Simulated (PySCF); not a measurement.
**Substituent chemical shifts**

Parent skeleton `[CH3:1][O:2][C:3]1=[C:4]([SiH2:5][Cl:6])[CH2:7]1`; one hydrogen on atom 1 is replaced by X. Hydrogens on one atom are averaged.

PySCF calculation with GFN2-xTB geometry and shielding tensors at PBE0/pcSseg-1 (GIAO); in vacuum, one computed conformer, rapidly exchanging positions averaged, non-relativistic.

Scale: TMS for ¹³C and ²⁹Si and ¹H; H2O for ¹⁷O; ³⁵Cl against HCl (reference shieldings calculated alike).

Parent (X = H): C1 64.1, O2 121.0, C3 170.9, C4 70.4, Si5 -33.7, Cl6 -52.0, C7 19.8, H(C1) 4.22, H(Si5) 5.55 ppm. Effects are Δδ = δ(X) − δ(H), positive for deshielding.

Known members:
```tsv
X	C1	O2	C3	C4	Si5	Cl6	C7	H(C1)	H(Si5)
cPr	+17.8	+31.7	-2.0	-2.1	-4.2	-8.4	-0.8	-0.03	-0.07
OCH3	+39.8	+51.9	+0.6	-3.6	-0.1	+17.3	-1.4	+1.47	-0.01
```

Four more derivatives gave (Δδ, ppm):
```json
{"compound": "1", "C1": "+13.9", "O2": "+27.4", "C3": "-3.3", "C4": "+0.5", "Si5": "-5.5", "Cl6": "+0.5", "C7": "-2.3", "H(C1)": "-0.01", "H(Si5)": "-0.11"}
{"compound": "2", "C1": "+13.8", "O2": "+25.4", "C3": "-5.0", "C4": "+2.2", "Si5": "-2.3", "Cl6": "+3.9", "C7": "-2.0", "H(C1)": "+0.66", "H(Si5)": "-0.23"}
{"compound": "3", "C1": "+19.9", "O2": "+24.6", "C3": "-1.6", "C4": "-1.8", "Si5": "-4.2", "Cl6": "-5.6", "C7": "-1.1", "H(C1)": "-0.13", "H(Si5)": "-0.04"}
{"compound": "4", "C1": "+29.3", "O2": "+48.3", "C3": "-3.8", "C4": "+7.0", "Si5": "-5.4", "Cl6": "+13.2", "C7": "-2.3", "H(C1)": "+1.43", "H(Si5)": "-0.11"}
```

Q: Their substituents are C2H5, OSiH3, iPr, vinyl. Which is which?

A: 1: X = C2H5 (CCCOC1=C([SiH2]Cl)C1); 2: X = vinyl (C=CCOC1=C([SiH2]Cl)C1); 3: X = iPr (CC(C)COC1=C([SiH2]Cl)C1); 4: X = OSiH3 ([SiH3]OCOC1=C([SiH2]Cl)C1).

Experimental scales use liquid or dissolved standards, which lie at an offset from isolated H2O (liquid H2O: subtract about 36 ppm).

Timing: 7 timed runs behind this (PBE0/pcSseg-1 NMR shielding; inputs of 14 to 23 atoms) took 24 s to 1.8 min of wall time each (median 53 s), on one thread of various Arm Neoverse and Intel Xeon processors. The hosts were shared with other jobs, which can slow a run.
